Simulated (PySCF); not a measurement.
Zero-point energy and free energy from harmonic frequencies

System: HO, charge +1, triplet, at the geometry optimised at the base level (a state made from the parent by changing its charge; the spin is typed, not shown lowest). Level: PBE0/6-31G, frequencies in PySCF. Sums are taken with unrounded values, so a last digit can differ.

Electronic energy -75.158130 Eh; harmonic frequencies (cm⁻¹, unscaled): 2941. At 298.15 K and 1 atm the ideal-gas enthalpy is -75.148125 Eh and the entropy 43.68 cal/(mol K).

**Question.** Work out the zero-point energy, the thermal part of the enthalpy and the Gibbs energy.

**Answer.** The frequencies add up to 2941 cm⁻¹; half of that over 219474.6 cm⁻¹/Eh is 0.00670 Eh = 4.20 kcal/mol (the program: 4.20). H - E - ZPE = 2.07 kcal/mol comes from translation, rotation, pV and thermally filled vibrations (RT = 0.592 kcal/mol). TS = 298.15 × 43.68/1000 = 13.02 kcal/mol = 0.02075 Eh, so G = H - TS = -75.16888 Eh.
